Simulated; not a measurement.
Reactions of C2H3BrClF (`FC(Cl)CBr`).

Isolated molecules relaxed with PBE0-D4/def2-TZVP; ΔE leaves out vibrations. CCSD(T)/CBS adds triple-zeta CCSD(T) − MP2 to the extrapolated MP2 energy (def2 sets, frozen cores). This one scheme is used for every species. DFT in def2-TZVPP. For Br outer-core shells are correlated without core-valence functions, which leaves a few kJ/mol of doubt a bond. Scalar relativity is left out up to krypton. One conformer a species, not always the lowest.

```csv
reaction,CCSD(T)/CBS(def2) (kJ/mol)
`FC(Cl)CBr` + `BC` → `BCCBr` + `FCCl`,?
`FC(Cl)CBr` + H–F → `FC(F)CBr` + HCl,-5
`FC(Cl)CBr` + `C[SiH2]F` → `C[Si@H](F)[C@@H](F)Cl` + `CBr`,-12
`FC(Cl)CBr` + `CCCCCC` → `CCCCCCCBr` + `FCCl`,1
```

Task: Fill in the missing values. (An estimate is asked.)

Result: Computed: `FC(Cl)CBr` + `BC` → `BCCBr` + `FCCl`: +12.2 kJ/mol.

Largest T1 diagnostic: 0.011, for `C[Si@H](F)[C@@H](F)Cl`.

Wall-clock times of runs on species here: PBE0-D4/def2-TZVP vibrational analysis (7 runs), 1.2 to 59 s each. They ran on 2 to 4 threads of various AMD EPYC, Arm Neoverse and Intel Xeon processors (where recorded). Some shared hosts; development build.
